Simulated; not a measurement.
Values are calculated unless marked as measured or tabulated.
All-electron atom: Pa4+ in [Rn] 5f1. Code: a radial shooting solver on a logarithmic mesh with Libxc functionals. Model: scalar-relativistic Kohn-Sham, exchange-only r2SCAN, spin-polarised, spherical densities, finite nucleus; open shells are filled with parallel spins first (spin-orbit coupling, left out, can overturn this in heavy ions); meta-GGA in the generalised Kohn-Sham scheme; Fermi nuclear charge, rms radius 5.6995 fm.

X-ray form factor f0, the Fourier transform of the density (f0(0) = 87):

| sin(theta)/lambda (1/angstrom) | f0 (electrons) |
|---|---|
| 0.05 | 86.136 |
| 0.1 | 83.712 |
| 0.15 | 80.169 |
| 0.2 | 76.046 |
| 0.25 | 71.812 |
| 0.3 | 67.773 |
| 0.4 | 60.703 |
| 0.5 | 54.820 |
| 0.6 | 49.728 |
| 0.8 | 41.295 |
| 1 | 34.861 |
| 1.25 | 28.698 |
| 1.5 | 23.826 |
| 2 | 17.315 |

The calculation behind this took 0.29 s of wall time on one thread (processor not recorded).
